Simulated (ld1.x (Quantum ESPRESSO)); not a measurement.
## Scattering properties, ultrasoft potential for Ho

holmium (Ho), ultrasoft, made with ld1.x (Quantum ESPRESSO) 7.5 (LDA (PZ), scalar-relativistic). Core [Kr] 4d10 4f10, reference 5s2 5p6 5d1 6s2 6p0. Waves: 5s (bound): rcut 1.60, rcutus 2.05 bohr; 6s (bound): rcut 1.60, rcutus 2.05 bohr; 5p (bound): rcut 2.10, rcutus 2.75 bohr; 6p (bound, empty): rcut 2.10, rcutus 2.75 bohr; 5d (bound): rcut 3.30, rcutus 3.80 bohr; 5d channel at 3.65 Ry: rcut 3.30, rcutus 3.80 bohr. Local part: all-electron potential smoothed inside 3.15 bohr (lloc = -1). Core correction: none. Augmentation charge: PSQ, inside the norm-conserving radii.

The phase is arctan(r·u′/u) with u = r·R(r), unwrapped; energies in Ry, scanned from -6 to 5 Ry. A pole is an energy at which the radial function vanishes at the test radius. The pseudo phase is shifted by a multiple of π to meet the all-electron one at the reference energy, and phase errors are pseudo minus all-electron; the curves can meet again beyond the range given. Levels narrower than the energy grid can be missing from the lists of poles. n/a: not evaluated, since a narrow level or a reset projector energy made the automatic matching unsafe.

| channel | radius (bohr) | reference energy (Ry) | poles, all-electron | poles, pseudo | unbroken range about the reference energy with phases within 0.05 rad | phase error 1 Ry above the reference energy (rad) |
| --- | --- | --- | --- | --- | --- | --- |
| s | 4.11 | -0.33 | 0.24, 3.65 | 0.24, 3.62 | the whole range | -0.000 |
| p | 4.11 | -0.10 | 0.94, 4.59 | 0.94, 4.10 | n/a | n/a |
| d | 4.11 | -0.17 | -0.00, 2.32 | 0.02, 2.58 | -0.3 to 0.2 | +0.550 |

Phases in the s channel:

```tsv
E (Ry)	all-electron	pseudo
-6.00	1.467	1.467
-5.74	1.465	1.465
-5.48	1.462	1.462
-5.22	1.459	1.459
-4.96	1.456	1.456
-4.70	1.452	1.452
-4.44	1.448	1.448
-4.18	1.444	1.444
-3.92	1.441	1.441
-3.66	1.435	1.435
-3.40	1.428	1.428
-3.14	1.421	1.421
-2.88	1.413	1.413
-2.62	1.404	1.404
-2.36	1.392	1.392
-2.10	1.377	1.377
-1.84	1.358	1.358
-1.58	1.332	1.332
-1.32	1.294	1.294
-1.06	1.228	1.228
-0.80	1.085	1.085
-0.54	0.558	0.558
-0.28	-0.991	-0.991
-0.02	-1.431	-1.431
0.24	-1.571	-1.571
0.50	-1.652	-1.652
0.76	-1.723	-1.723
1.02	-1.809	-1.809
1.28	-1.955	-1.956
1.54	-2.337	-2.339
1.80	-3.525	-3.533
2.06	-4.251	-4.254
2.32	-4.466	-4.468
2.58	-4.562	-4.563
2.84	-4.618	-4.619
3.10	-4.656	-4.658
3.36	-4.686	-4.687
3.62	-4.710	-4.712
3.88	-4.732	-4.735
4.14	-4.754	-4.757
4.40	-4.777	-4.782
4.66	-4.804	-4.811
4.92	-4.839	-4.851
```

The calculation behind this needed 1.3 s of wall time on one thread (processor not recorded).
